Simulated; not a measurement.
One start relaxed at several levels (unnamed code in def2-TZVP with def2 ECPs; the program runs unrestricted): [W(O)F3]+, multiplicity 3.

```xyz
5

W      0.0512     0.0489    -0.0618
O      1.0938     0.5721    -1.2807
F      0.9044    -0.9084     1.2339
F     -1.2338    -1.0467    -0.6948
F     -0.8156     1.3341     0.8035
```
Charge +1, spin multiplicity 3.

The start has about Cs symmetry, which a relaxation tends to keep; saddle points are then followed down their imaginary modes, and whether a run stops on one can hang on numerical noise. Bonds are judged by distance (1.2 times the sum of covalent radii, 1.32 for bridging hydrogen, 1.5 where pieces are held stiffly; atoms across a flat four-ring of two O, N, S or halogen bridges, and doubly bridged s-block atoms, are not joined).

The multiplicity alone is fixed; the levels may sit in different spatial states.

```
level                first stationary point  lowering from it (kcal/mol)                                                   final structure  point group   F–W bonds (Å)  O–W bonds (Å)  lowest mode (cm⁻¹)  rough cost (core-s, shared machine)
------------  -----------------------------  ---------------------------  ----------------------------------------------------------------  -----------  --------------  -------------  ------------------  -----------------------------------
PBE                                 minimum                          0.0  same bonds, four-coordinate with largest angles of 135° and 127°           C1  1.808 to 1.825          1.872                  58                                  300
r2SCAN                              minimum                          0.0  same bonds, four-coordinate with largest angles of 135° and 129°           C1  1.797 to 1.803          1.874                  94                                  900
B3LYP (VWN5)  first-order saddle, 174i cm⁻¹                          0.2  same bonds, four-coordinate with largest angles of 133° and 127°           C1  1.802 to 1.806          1.883                 101                                 1000
PBE0                                minimum                          0.0                                                                 …            …               …              …                   …                                  600
```

Task: Estimate the withheld PBE0 entries.

Result: 
- PBE0, final structure: same bonds, four-coordinate with largest angles of 127° and 125°
- PBE0, point group: Cs
- PBE0, F–W bonds (Å): 1.790 to 1.794
- PBE0, O–W bonds (Å): 1.878
- PBE0, lowest mode (cm⁻¹): 149

Spin–orbit coupling is left out, which matters for heavy atoms.
PBE: At this level the state lies 96.6 kcal/mol above the end found at multiplicity 1.
PBE, PBE0: At the end point <S²> = 2.00.
r2SCAN: At this level the state lies 91.0 kcal/mol above the end found at multiplicity 1.
r2SCAN, B3LYP (VWN5): At the end point <S²> = 2.01.
B3LYP (VWN5): At this level the state lies 88.9 kcal/mol above the end found at multiplicity 1.
PBE0: At this level the state lies 89.0 kcal/mol above the end found at multiplicity 1.
